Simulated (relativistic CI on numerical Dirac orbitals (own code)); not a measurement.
**Mc LXXXV: q coefficients and field-shift factors**

Calculated at this level of theory: Dirac-Coulomb-Breit CI, separate exchange-only KLI orbitals for each configuration, derivatives by finite differences, unscaled Slater integrals, QED left out (own radial code, finite nucleus).

Configuration list (outside the closed core [Ar] 3d10): 4s2 4p, 4s2 4d, 4s 4p2, 4s2 4f, 4p3, 4s 4p 4d, 4s 4p 4f, 4p 4d2. Levels of other configurations are missing.

With x = (α/α₀)² − 1 an excitation energy changes as ω = ω₀ + qx; K = 2q/ω₀ is the relative enhancement. Terms are leading LS components, so labels can repeat. The field-shift factor is F = δν/δ⟨r²⟩ for the transition from the lowest level.

Lowest level 4s2 4p 2P°_1/2.

```tsv
Level	ω₀ (cm⁻¹)	q (cm⁻¹)	K	F (GHz/fm²)
4s 4p2 4P_1/2	1820377	118200	0.13	-120000
4s2 4p 2P°_3/2	9143860	1.672e+07	3.66	-41600
4s 4p2 4P_3/2	10727558	1.68e+07	3.13	-160000
4s 4p2 2D_5/2	10871132	1.681e+07	3.09	-160000
4s 4p2 2D_3/2	11044695	1.676e+07	3.03	-155000
4s 4p2 2P_1/2	11073084	1.675e+07	3.02	-160000
4s2 4d 2D_3/2	11770397	1.693e+07	2.88	-46000
4p3 2P°_3/2	12838219	1.695e+07	2.64	-272000
4s 4p 4d 4F°_3/2	13195099	1.703e+07	2.58	-163000
4s2 4d 2D_5/2	13324497	1.868e+07	2.8	-40200
4s 4p 4d 4F°_5/2	13337208	1.707e+07	2.56	-160000
4s 4p 4d 4D°_1/2	13542691	1.706e+07	2.52	-160000
4s 4p 4d 2P°_3/2	13587428	1.704e+07	2.51	-164000
4s 4p 4d 4P°_5/2	14901701	1.875e+07	2.52	-159000
4s 4p 4d 2F°_7/2	15019699	1.878e+07	2.5	-158000
4s 4p 4d 2F°_5/2	15108332	1.877e+07	2.48	-159000
4s 4p 4d 2P°_3/2	15130134	1.877e+07	2.48	-161000
4s2 4f 2F°_5/2	15891600	1.866e+07	2.35	-39500
4s2 4f 2F°_7/2	16409937	1.914e+07	2.33	-39800
4s 4p 4f 4G_5/2	17441399	1.867e+07	2.14	-158000
4s 4p 4f 4G_7/2	17574946	1.871e+07	2.13	-159000
4s 4p 4f 2D_5/2	17645259	1.876e+07	2.13	-159000
4s 4p 4f 4F_3/2	17648825	1.876e+07	2.13	-159000
```

At this charge energies of transitions that change n are usually good to better than 1 %, and those within a shell (Δn = 0) to a few per cent.
